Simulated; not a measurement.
The gradient vanishes at this geometry of Cl2H2O2Ti (point group C2).

```xyz
7

O     -0.6114    -1.2567    -0.6646
Ti    -0.2946     0.3253     0.0312
O      1.3707     0.4197     0.5838
Cl    -0.6421     1.8511    -1.5164
Cl    -1.6218     0.6471     1.7572
H     -0.4909    -2.2038    -0.6058
H      2.2902     0.2174     0.4146
```
Charge 0, spin multiplicity 1.

Problem. Is this stationary point a minimum or a saddle point for PBE0/def2-TZVP, restricted as run? Give the evidence from the Hessian.

Solution. First-order saddle, 180i cm⁻¹. Vibrational wavenumbers (cm⁻¹): 180i, 111, 148, 154, 171, 176, 181, 257, 332, 436, 499, 816, 826, 3949, 3954. The lowest imaginary mode moves mainly H6, H7. Stepping along it and relaxing lowers the energy by 0.75 kcal/mol: the bonds are kept (that point against this one: sorted bond angles differing by up to 14°; H–O–Ti–O torsions 0/180° against 41/42°), and the point group is then Cs (minimum).
